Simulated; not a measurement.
`OB[NH][GaH2]` + H₂S → `[SH][GaH2]` + `NBO`  (ligand exchange at a Ga–N bond)

Program: an electronic-structure code. Geometries: PBE0-D4/def2-TZVP. ΔE: electronic, gas phase. CCSD(T)/CBS adds triple-zeta CCSD(T) − MP2 to the extrapolated MP2 energy (def2 sets, frozen cores). This one scheme is used for every species. Functionals use def2-TZVPP. For Ga outer-core shells are correlated without core-valence functions, which leaves a few kJ/mol of doubt a bond. Scalar relativity is left out up to krypton. One conformer a species, not always the lowest. Close contacts that the SMILES don't draw, and that count in the energies: Ga···O 2.21 Å in `OB[NH][GaH2]`.

`OB[NH][GaH2]`:

```xyz
9

O    -0.071   -0.986    0.731
B    -0.951   -0.589   -0.312
N    -0.461    0.582   -0.846
Ga    1.097    0.828    0.241
H    -0.241   -1.784    1.230
H    -1.915   -1.242   -0.584
H    -0.876    1.096   -1.600
H     0.959    1.776    1.481
H     2.460    0.318   -0.339
```

H₂S:

Cartesian coordinates in Å:
```
S -0.606 -0.027 -0.126
H 0.280 0.976 -0.034
H 0.326 -0.949 0.160
```

`[SH][GaH2]`:

Z-matrix (Å, degrees):
```
Ga
S 1 2.199
H 1 1.559 2 115.2
H 1 1.560 2 118.1 3 -180.0
H 2 1.343 1 95.0 3 180.0
```

`NBO`:

```xyz
7

N    -0.460   -0.958   -0.107
B     0.093    0.270    0.263
O     0.642    1.066   -0.709
H    -0.473   -1.282   -1.059
H    -0.877   -1.587    0.554
H     0.081    0.608    1.417
H     0.994    1.883   -0.358
```

Task: Is it downhill or uphill in electronic energy at CCSD(T)/CBS, and by how much? (Estimate.)

Result: The calculation gave: Downhill: ΔE = -15.1 kcal/mol.

Task: What do these levels give: PBE-D4, B97M-V, r2SCANh-D4, ωB97M-V, r2SCAN0, MP2/def2-QZVPP? (An estimate is asked.)

Result: the program gave: PBE-D4 -18.4, B97M-V -17.0, r2SCANh-D4 -16.8, ωB97M-V -15.7, r2SCAN0 -17.0, MP2/def2-QZVPP -14.8 kcal/mol.

Largest T1 diagnostic among the species: 0.013.

From BLYP to BHLYP (50 % exact exchange), in def2-TZVPP and without D4, ΔE moves by +2.0 kcal/mol. In def2-TZVPP, CCSD(T) changes the Hartree–Fock value by +3.9 kcal/mol (the triples alone add +0.3 kcal/mol) and MP2 changes it by +3.6 kcal/mol. The D4 term adds +1.3 kcal/mol with B3LYP and +0.7 kcal/mol with PBE0; it sums over pairs of atoms, weighted by their polarisabilities, and B3LYP, whose exchange is more repulsive, gets the larger term.

B3LYP here is the variant with VWN-RPA as its local correlation; programs differ in this.

Wall-clock times of runs on species here (3 to 9 atoms): PBE-D4/def2-TZVPP single point (4 runs), 0.2 to 3.4 s each on 2 threads; r2SCANh-D4/def2-TZVPP single point (4 runs), 0.4 to 7.5 s each on 2 threads; wB97M-V/def2-TZVPP single point (4 runs), 0.7 to 15 s each on 2 threads; CCSD(T)/def2-QZVPP single point (2 runs), 6.5 to 8 s each on 2 threads, plus one NVIDIA H100 GPU for one of the runs; CCSD(T)/def2-TZVPP single point (4 runs), 0.3 s to 2.2 min each on 2 threads; PBE0-D4/def2-TZVP vibrational analysis (4 runs), 2.9 s to 2.4 min each on 2 threads. The processor was Arm Neoverse V2 (where recorded). Some hosts and some GPUs were shared with other jobs. The program was a development build.
